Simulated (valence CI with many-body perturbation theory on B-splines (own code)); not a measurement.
## Pa27+: electric-dipole lines

Method: valence CI with perturbative core correlation (CI+MBPT): four valence electrons over a frozen Dirac-Fock core [Kr] 4d10 4f14, a basis of 11 s, 11 p, 9 d, 7 f, 5 g, 2 h, 1 i functions for each j, with the one-electron correlation potential Σ1, the two-electron term Σ2, the three-electron term Σ3, Breit, model QED; selected CI, second order for the rest (own B-spline code, finite nucleus).

No measured spectrum was set against this ion. As an estimate, large intervals hold to a few tenths of a per cent, small ones and those within an open d or f shell to about a per cent. The list stops below the first excitations out of the core.

Lines 1 to 8 of 8 in falling wavelength, among levels below 1180700 cm⁻¹, chosen from the strongest by gf and those to the six lowest levels. Wavelengths and rates use the calculated energies. Electric multipoles are in the length gauge, E1 and E2 with the static RPA response of the core. Weak lines are less certain than strong ones. Lines between different terms over intervals too small for the method are left out, as are lines whose strength nearly cancels. The highest levels of a list are the least certain.

Levels are named by their leading jj configuration (3d3/2^4 stands for four electrons in 3d with j = 3/2), which in mixed levels can hold well under half, so a name can repeat and another be missing.

```
λ vac (Å)                   Upper                   Lower   A (s⁻¹)  log gf  Branch %
    14180  (5s 5p1/2^2 5p3/2) J=1      (5s^2 5p3/2^2) J=0  1.29e+02   -4.93       0.0
     6337      (5s^2 5p3/2^2) J=2  (5s 5p1/2^2 5p3/2) J=2  2.11e+03   -4.20       0.1
     1942  (5s 5p1/2^2 5p3/2) J=1      (5s^2 5p3/2^2) J=2  2.02e+05   -3.46       0.0
    202.2  (5s 5p1/2^2 5p3/2) J=2  (5s^2 5p1/2 5p3/2) J=2  7.39e+09   -0.64      45.7
    194.2  (5s 5p1/2^2 5p3/2) J=2  (5s^2 5p1/2 5p3/2) J=1  8.78e+09   -0.61      54.3
    178.0  (5s 5p1/2^2 5p3/2) J=1  (5s^2 5p1/2 5p3/2) J=2  2.42e+10   -0.46       9.0
    171.8  (5s 5p1/2^2 5p3/2) J=1  (5s^2 5p1/2 5p3/2) J=1  6.29e+09   -1.08       2.3
    92.92  (5s 5p1/2^2 5p3/2) J=1      (5s^2 5p1/2^2) J=0  2.39e+11   -0.03      88.7
```

(1) How does gf follow from A for the line at 14180 Å?

Answers

(1) gf = 1.4992 × (2J+1)_upper × A / σ², with σ = 7054 cm⁻¹ and 2J+1 = 3: gf = 1.17e-05.

Time and hardware: the calculation behind this took 71 s (wall time) on one thread of Intel Xeon 6975P-C (Granite Rapids). The host was shared with other jobs, which can slow a run.
